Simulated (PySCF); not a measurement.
The PySCF input:
```python
from pyscf import gto, scf, solvent

mol = gto.Mole()
mol.atom = '''
    C    -0.00000000   -0.00000000   -0.48312722
    N     0.00000000    0.00000000    0.64165945
    H    -0.00000000   -0.00000000   -1.59285286
'''
mol.basis = 'def2-tzvp'
mol.charge = 1
mol.spin = 1
mol.verbose = 4
mol.build()

mf = scf.UHF(mol)
mf = mf.PCM()
mf.with_solvent.method = 'IEF-PCM'
mf.with_solvent.eps = 4.7113
mf.with_solvent.vdw_scale = 1.1
mf.kernel()
```

### Question
What <S^2> does HF/def2-TZVP, IEF-PCM(chloroform) (PySCF) give?

### Answer
0.755

### Question
Predict the number of basis functions from HF/def2-TZVP, IEF-PCM(chloroform).

### Answer
68

### Question
Give the HOMO energy at the level HF/def2-TZVP, IEF-PCM(chloroform).

### Answer
-18.71 eV

### Question
What total energy does HF/def2-TZVP, IEF-PCM(chloroform) give?

### Answer
-92.575266 Ha

### Question
Predict the nuclear repulsion energy from HF/def2-TZVP, IEF-PCM(chloroform).

### Answer
24.2786 Eh

### Question
Give the Mulliken (on the basis functions themselves) charges in atom order at the level HF/def2-TZVP, IEF-PCM(chloroform).

### Answer
C1 0.43, N2 0.17, H3 0.40

These values belong to the state on which the SCF converged, which isn't shown to be the lowest.
